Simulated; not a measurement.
All-electron atom: Th in [Rn] 6d2 7s2 (the NIST ground configuration). Calculated with a radial shooting solver on a logarithmic mesh with Libxc functionals: scalar-relativistic Kohn-Sham, LDA (Slater exchange, Perdew-Wang correlation), spin-polarised, spherical densities, point nucleus; open shells are filled with parallel spins first (spin-orbit coupling, left out, can overturn this in heavy ions); hard spherical wall at 1.5 bohr.

Normalised radial functions P(r) = r R(r), r in bohr:

```
   r/bohr * 6d up (the largest magnitude, 1.19, reaches the edge; | marks zero)
 0.001961                             *
 0.002512                             *
 0.003219                             *
 0.004159                             *
 0.005329                             *
 0.006829                             *
 0.008822                             *
   0.0113                             *
  0.01449                             |*
  0.01871                             |*
  0.02398                             | *
  0.03073                             |   *
  0.03969                             |     *
  0.05087                             |        *
  0.06518                             |           *
   0.0842                             |             *
   0.1079                             |           *
   0.1383                             |     *
   0.1786                       *     |
   0.2289            *                |
   0.2933          *                  |
   0.3789                      *      |
   0.4855                             |             *
   0.6222                             |                          *
   0.8037                             |             *
     1.03         *                   |
     1.32     *                       |
```

6d up: eigenvalue 379.72 eV, 3 radial nodes at r = 0.158, 0.412, 0.894 bohr, <r> = 0.891 bohr, 90 % of the charge inside 1.30 bohr.

Time and hardware: the run behind this took 0.35 s of wall time on one thread (processor not recorded).
